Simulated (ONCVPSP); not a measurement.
# At (Z = 85): excitation energies, all-electron against ONCV

```
Element                 : At
Generator               : ONCVPSP 4.0.1
Type                    : optimised norm-conserving Vanderbilt (ONCV)
Functional              : PBEsol
Relativity              : scalar-relativistic
Frozen core             : [Xe] 4f14 5d10
Valence charge          : 7
Reference configuration : 6s2 6p5
Partial waves           : 6s: rc 1.55 bohr, ncon 4, nbas 7, qcut 3.4 1/bohr, 2 projectors, debl 3.6 Ha; 6p: rc 2.10 bohr, ncon 4, nbas 9, qcut 4.4 1/bohr, 3 projectors, debl 1 Ha; d scattering state at 0.18 Ha: rc 2.30 bohr, ncon 4, nbas 9, qcut 4.6 1/bohr, 1 projector
Local potential         : polynomial inside 1.55 bohr (lpopt 3, dvloc0 0 Ha)
Core correction         : Teter function, fcfact 4.75, rcfact 1.5
```

Energies are relative to the spin-unpolarised reference configuration 6s2 6p5; without spin polarisation the order of configurations can differ from experiment.

```json
{"valence configuration": "6s2 6p4", "charge": "+1", "ΔE all-electron (eV)": "10.520", "error AE − PS (meV)": "-22"}
{"valence configuration": "6s2 6p3", "charge": "+2", "ΔE all-electron (eV)": "29.276", "error AE − PS (meV)": "-122"}
```

What are ΔE and the potential's error for 6s2 6p1?

ΔE = 94.160 eV all-electron; the error (AE − PS) is -895 meV.

What are ΔE and the potential's error for 6s2 6p2?

ΔE = 56.972 eV all-electron; the error (AE − PS) is -381 meV.

Note: ghosts flagged at negative energy: p at -100.1 eV; GHOST(+) flagged for d at 24.9 eV, s at 60.8 eV. A true bound ghost makes a file unfit for plane-wave use.

Time and hardware: the ONCVPSP run behind this took 6.8 s on one thread (processor not recorded).
